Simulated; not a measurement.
Reactions of `CSC(F)[SiH3]`.

Gas-phase electronic energies from the program, PBE0-D4/def2-TZVP geometries. CCSD(T)/CBS is the MP2 limit (def2-TZVPP, def2-QZVPP) plus CCSD(T) − MP2 in def2-TZVPP, frozen cores. This one scheme is used for every species. Functionals use def2-TZVPP. def2 core potentials past Kr. For Ge, Sc, Se, Te outer-core shells are correlated without core-valence functions, which leaves a few kJ/mol of doubt a bond. Scalar relativity is left out up to krypton. One conformer a species, not always the lowest.

```
                                                                  reaction  CCSD(T)/CBS(def2) (kcal/mol)
   `CSC(F)[SiH3]` + `CC1(Cl)C[SiH2]1` → `[SiH3]C1(Cl)C[SiH2]1` + `CSC(C)F`                          -7.2
            `CSC(F)[SiH3]` + `C=C(N)[TeH]` → `C=C(N)[Te]C` + `FC([SiH3])S`                          -3.7
                         `CSC(F)[SiH3]` + H₂Se → `FC([SiH3])[SeH]` + CH₃SH                             ?
                        `CSC(F)[SiH3]` + `N#CO` → `N#COC(F)[SiH3]` + CH₃SH                           8.6
                             `CSC(F)[SiH3]` + `NBF` → `FBN[SiH3]` + `CSCF`                         -14.3
`CSC(F)[SiH3]` + `[OH][Sc]([OH])[OH]` → `[OH][Sc]([OH])[O][SiH3]` + `CSCF`                             ?
                           `CSC(F)[SiH3]` + `NCCO` → `OCCN[SiH3]` + `CSCF`                             ?
                           `CSC(F)[SiH3]` + `CCBS` → `CCBS[SiH3]` + `CSCF`                         -16.4
         `CSC(F)[SiH3]` + `O[B](F)[GeH3]` → `O[B](F)[GeH2][SiH3]` + `CSCF`                          -9.7
                     `CSC(F)[SiH3]` + `CB(O)F` → `COB(C)F` + `FC([SiH3])S`                          14.0
```

Question: Fill in the missing values. (Best estimate.)

Answer: Computed: `CSC(F)[SiH3]` + H₂Se → `FC([SiH3])[SeH]` + CH₃SH: +1.8 kcal/mol; `CSC(F)[SiH3]` + `[OH][Sc]([OH])[OH]` → `[OH][Sc]([OH])[O][SiH3]` + `CSCF`: -31.9 kcal/mol; `CSC(F)[SiH3]` + `NCCO` → `OCCN[SiH3]` + `CSCF`: -14.8 kcal/mol.

Largest T1 diagnostic: 0.016, for `[OH][Sc]([OH])[OH]`.

Wall-clock times of runs on species here (3 to 14 atoms): PBE0-D4/def2-TZVPP single point (25 runs), 0.35 to 17 s each; MP2/def2-QZVPP single point (19 runs), 10 to 76 s each; PBE0-D4/def2-TZVP relaxation (25 runs), 2.7 s to 12 min each; PBE0-D4/def2-TZVP vibrational analysis (16 runs), 4.5 s to 4.9 min each. They ran on 2 to 4 threads of various AMD EPYC, Arm Neoverse and Intel Xeon processors (where recorded). Some hosts were shared, so the times are rough. The program was a development build.
